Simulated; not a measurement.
C2H6N2Si, SMILES `C/N=C1\N[SiH2]1`, relaxed with RKS PBE0-D4/def2-TZVP in the Gaussian-basis code of the program from a PBE-D4/def2-SVP geometry. The force threshold is 0.005 eV/Å; the program also tests the step.

The species carries charge 0 and has multiplicity 1.

Start:

```xyz
11

C    -1.869   -0.738   -0.225
N    -0.500   -0.974   -0.643
C     0.417   -0.198   -0.232
N     0.606    0.927    0.565
Si    2.168    0.423   -0.073
H    -2.211   -1.562    0.440
H    -2.051    0.225    0.313
H    -2.540   -0.758   -1.111
H    -0.025    1.486    1.146
H     3.166   -0.157    0.889
H     2.838    1.327   -1.069
```

```tsv
step	energy (eV)	largest force (eV/Å)	largest move (Å)
1	-13020.6723	0.707	0.000
2	-13020.7338	0.552	0.040
3	-13020.7469	0.128	0.022
4	-13020.7480	0.109	0.023
5	-13020.7485	0.031	0.007
6	-13020.7486	0.013	0.004
7	-13020.7486	0.018	0.003
8	-13020.7487	0.016	0.010
9	-13020.7488	0.066	0.036
10	-13020.7489	0.020	0.013
11	-13020.7491	0.014	0.022
12	-13020.7493	0.037	0.051
13	-13020.7494	0.036	0.018
14	-13020.7496	0.043	0.040
15	-13020.7497	0.036	0.012
16	-13020.7498	0.023	0.018
17	-13020.7499	0.019	0.043
18	-13020.7500	0.025	0.028
19	-13020.7500	0.004	0.004
20	-13020.7500	0.003	0.013
21	-13020.7500	0.004	0.019
22	-13020.7500	0.005	0.007
```

End:

```xyz
11

C    -1.834   -0.692   -0.243
N    -0.495   -0.934   -0.736
C     0.421   -0.192   -0.302
N     0.575    0.880    0.568
Si    2.115    0.437   -0.062
H    -2.033   -1.306    0.643
H    -2.025    0.357    0.024
H    -2.558   -0.984   -1.006
H    -0.047    1.280    1.252
H     3.087   -0.241    0.829
H     2.794    1.394   -0.967
```

It took 60 s on 4 threads of an Arm Neoverse V2 on a shared host, with 0.47 GiB of host memory at the peak.
